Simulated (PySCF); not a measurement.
Members of one series of related molecules.

All values: wB97X-D/def2-SVPD (PySCF) at PBE0-D3(BJ)/def2-SVP geometries, gas phase, one conformer each. Core orbitals are frozen in the response; Δα² is half the sum of the squared differences of the principal polarisabilities.

(1) Rank by HOMO–LUMO gap, highest first.
A. `CO[SiH](OC)C1CC1`
B. `C=N[SiH](OC)OC`
C. `CO[SiH](C=O)OC`

(2) Rank by dipole moment, highest first.
A. `[CH3:1][O:2][SiH:3]([O:4][CH3:5])[CH:6]1[CH2:7][CH2:8]1` with C1–O2–Si3–O4 -54°, O2–Si3–O4–C5 164°, O2–Si3–C6–C7 -32°
B. `[CH2:1]=[N:2][SiH:3]([O:4][CH3:5])[O:6][CH3:7]` with C1–N2–Si3–O4 -120°, N2–Si3–O4–C5 -63°, N2–Si3–O6–C7 -171°
C. `[CH3:1][O:2][SiH:3]([CH:4]=[O:5])[O:6][CH3:7]` with C1–O2–Si3–C4 178°, O2–Si3–C4–O5 -173°, O2–Si3–O6–C7 -172°

(3) Rank by vertical ionisation energy (ΔSCF), lowest first.
A. `O(C)[SiH](OC)C=O`
B. `CO[SiH](OC)c1ccco1`
C. `CO[SiH](OC)C1CC1`

Results:

(1) A (11.90 eV), B (10.03 eV), C (9.07 eV).

(2) C (2.38 D), A (1.02 D), B (0.56 D).

(3) B (8.69 eV), A (9.35 eV), C (9.73 eV).

All values together:

```json
{"SMILES": "C=N[SiH](OC)OC", "formula": "C3H9NO2Si", "μ (D)": "0.56", "HOMO (eV)": "-9.13", "LUMO (eV)": "0.90", "α (Å³)": "11.35", "Δα (Å³)": "3.14", "electrons": "64", "α per electron (Å³)": "0.177", "ΔSCF removal energy (eV)": "9.43"}
{"SMILES": "CO[SiH](OC)c1ccco1", "formula": "C6H10O3Si", "μ (D)": "0.53", "HOMO (eV)": "-8.56", "LUMO (eV)": "1.43", "α (Å³)": "15.44", "Δα (Å³)": "6.19", "electrons": "84", "α per electron (Å³)": "0.184", "ΔSCF removal energy (eV)": "8.69"}
{"SMILES": "CO[SiH](OC)C1CC1", "formula": "C5H12O2Si", "μ (D)": "1.02", "HOMO (eV)": "-9.62", "LUMO (eV)": "2.29", "α (Å³)": "13.38", "Δα (Å³)": "2.29", "electrons": "72", "α per electron (Å³)": "0.186", "ΔSCF removal energy (eV)": "9.73"}
{"SMILES": "CO[SiH](C=O)OC", "formula": "C3H8O3Si", "μ (D)": "2.38", "HOMO (eV)": "-8.93", "LUMO (eV)": "0.13", "α (Å³)": "10.64", "Δα (Å³)": "2.85", "electrons": "64", "α per electron (Å³)": "0.166", "ΔSCF removal energy (eV)": "9.35"}
```

Conformers: `[CH2:1]=[N:2][SiH:3]([O:4][CH3:5])[O:6][CH3:7]` with C1–N2–Si3–O4 -120°, N2–Si3–O4–C5 -63°, N2–Si3–O6–C7 -171°; `[CH3:1][O:2][SiH:3]([O:4][CH3:5])[c:6]1[cH:7][cH:8][cH:9][o:10]1` with C1–O2–Si3–O4 -53°, O2–Si3–O4–C5 173°, O2–Si3–C6–C7 2°; `[CH3:1][O:2][SiH:3]([O:4][CH3:5])[CH:6]1[CH2:7][CH2:8]1` with C1–O2–Si3–O4 -54°, O2–Si3–O4–C5 164°, O2–Si3–C6–C7 -32°; `[CH3:1][O:2][SiH:3]([CH:4]=[O:5])[O:6][CH3:7]` with C1–O2–Si3–C4 178°, O2–Si3–C4–O5 -173°, O2–Si3–O6–C7 -172°.

Cost: 4 timed runs behind this (TDDFT wB97X-D/def2-SVPD; inputs of 15 to 20 atoms) took 96 s to 14 min of wall time each, on one thread of various Arm Neoverse processors. The hosts were shared, so the times are rough.
